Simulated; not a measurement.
Consider the redistribution: `[CH3][Al]([CH3])[OH]` + `CCO[SiH2]C` → `C[CH2][Al]([CH3])[OH]` + `CO[SiH2]C`.

Isolated molecules relaxed with PBE0-D4/def2-TZVP; ΔE leaves out vibrations. CBS: MP2 limit from def2 TZ/QZ plus the TZ coupled-cluster correction, frozen cores. DFT in def2-TZVPP. One conformer a species, not always the lowest.

| level | ΔE (kJ/mol) |
| --- | --- |
| PBE0 | 32.2 |
| CCSD/CBS(def2) | 32.4 |

Problem. What does CCSD(T)/CBS give? (Estimate.)

Solution. The program gave: +32.4 kJ/mol. The listed levels differ from it by -0.2, 0.0 kJ/mol.

Largest T1 diagnostic among the species: 0.011.

CCSD(T)/CBS has its own doubt, a few kJ/mol and more with outer-core shells, so smaller differences from it don't rank the levels.

Wall-clock times of runs on species here: PBE0-D4/def2-TZVP vibrational analysis (3 runs), 1.8 to 4.7 min each. They ran on 2 to 4 threads of Arm Neoverse V2 (where recorded). Some shared hosts; development build.
